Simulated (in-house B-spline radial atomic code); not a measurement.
**Binding energies in Mn VIII (Mn7+)**

NIST's tabulated ground configuration is [Ne] 3s2 3p6; each binding energy is the energy of the ion with one electron taken from that subshell, relaxed, less that of the parent. Method: Dirac-Hartree-Fock, average of configuration, Fermi nucleus of rms radius 3.7057 fm. Calculated with an all-electron radial atomic-structure program (B-spline basis). Energies include first-order Breit, QED and recoil terms.

```
subshell  X-ray name  binding energy (eV)  -ε (eV)  relaxation (eV)
      2s          L1                943.8    953.0              8.4
   2p1/2          L2                822.6    833.2              9.9
   2p3/2          L3                812.4    822.5              9.7
      3s          M1                235.6    236.7              1.0
   3p1/2          M2                195.8    196.9              1.1
   3p3/2          M3                194.2    195.3              1.1
```

Relaxation = -ε minus the binding energy without Breit, QED and recoil terms.

Emission lines follow as differences of binding energies, with λ = 12398.42 eV·Å / E:

| line | holes | energy (eV) | wavelength (Å) |
| --- | --- | --- | --- |
| L1-M3 | 2s → 3p3/2 | 749.6 | 16.54 |
| L3-M1 | 2p3/2 → 3s | 576.8 | 21.495 |

Task: What does it cost to remove both a 2p3/2 and a 3p1/2 electron?

Result: 1043.8 eV, which is 35.65 eV more than the two single binding energies together.

Task: What does it cost to remove two 3p1/2 electrons?

Result: 420.27 eV, which is 28.76 eV more than the two single binding energies together.

Time and hardware: 19 timed runs behind this needed 0.5 to 0.92 s of wall time each (median 0.63 s), on one thread (processor not recorded).
